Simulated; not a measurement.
Reactions of `[CH3][GeH2][TeH]`.

Computed with an electronic-structure code on PBE0-D4/def2-TZVP structures; ΔE is electronic, products minus reactants. CCSD(T)/CBS is the MP2 limit (def2-TZVPP, def2-QZVPP) plus CCSD(T) − MP2 in def2-TZVPP, frozen cores. This one scheme is used for every species. DFT in def2-TZVPP. B3LYP here is the variant with VWN-RPA as its local correlation; programs differ in this. Elements past krypton have def2 core potentials. For As, Br, Ge, Sb, Sn, Te outer-core shells are correlated without core-valence functions, which leaves a few kJ/mol of doubt a bond. Scalar relativity is left out up to krypton. Each species was taken in one conformer, which may not be the lowest.

```
                                                                                reaction  PBE0-D4 (eV)  B3LYP-D4 (eV)  r2SCAN-D4 (eV)  CCSD(T)/CBS(def2) (eV)
           `[CH3][GeH2][TeH]` + `O[SiH2]C(F)Cl` → `O[SiH2]C(F)[TeH]` + `[CH3][GeH2][Cl]`         -0.30          -0.34           -0.33                   -0.36
                     `[CH3][GeH2][TeH]` + `FC[SiH3]` → `FC([SiH3])[TeH]` + `[CH3][GeH3]`          1.09           1.05            1.04                    1.03
                 `[CH3][GeH2][TeH]` + `CN[Si](N)(F)F` → `CN[Si](F)(F)NC` + `[GeH3][TeH]`          0.74           0.71            0.77                    0.82
                 `[CH3][GeH2][TeH]` + `C=C(N)CBr` → `[CH3][GeH2][CH2]Br` + `C=C(N)[TeH]`          1.12           1.08            1.10                    1.01
`[CH3][GeH2][TeH]` + `[OH][SnH]([OH])[OH]` → `[CH3][Sn]([OH])([OH])[OH]` + `[GeH3][TeH]`         -0.07          -0.09           -0.08                   -0.09
                                     `[CH3][GeH2][TeH]` + HCl → `[CH3][GeH2][Cl]` + H₂Te         -0.08          -0.12           -0.13                   -0.07
                          `[CH3][GeH2][TeH]` + `N[AsH2]` → `N[AsH][TeH]` + `[CH3][GeH3]`          0.01          -0.03           -0.02                    0.05
                           `[CH3][GeH2][TeH]` + `[SbH3]` → `[SbH2][TeH]` + `[CH3][GeH3]`         -0.10          -0.12           -0.09                   -0.12
                            `[CH3][GeH2][TeH]` + `BNCS` → `BNC[TeH]` + `[CH3][GeH2][SH]`          0.11           0.07            0.07                    0.06
                     `[CH3][GeH2][TeH]` + `OC(F)[SiH3]` → `[GeH3][TeH]` + `C[SiH2]C(O)F`         -0.15          -0.14           -0.16                   -0.10
```

Largest T1 diagnostic: 0.014, for `[OH][SnH]([OH])[OH]`.

Wall-clock times of runs on species here (2 to 15 atoms): PBE0-D4/def2-TZVPP single point (26 runs), 0.2 to 12 s each on 2 to 4 threads, plus one NVIDIA H100 GPU for one of the runs; r2SCAN-D4/def2-TZVPP single point (26 runs), 0.6 to 16 s each on 2 to 4 threads, plus one NVIDIA H100 GPU for one of the runs; PBE0-D4/def2-TZVP relaxation (26 runs), 0.65 s to 1.7 min each on 2 to 4 threads, plus one NVIDIA H100 GPU for 2 of the runs; PBE0-D4/def2-TZVP vibrational analysis (17 runs), 1.5 s to 6.7 min each on 2 to 4 threads. They ran on various AMD EPYC, Arm Neoverse and Intel Xeon processors (where recorded). Some hosts and some GPUs were shared with other jobs. The program was a development build.
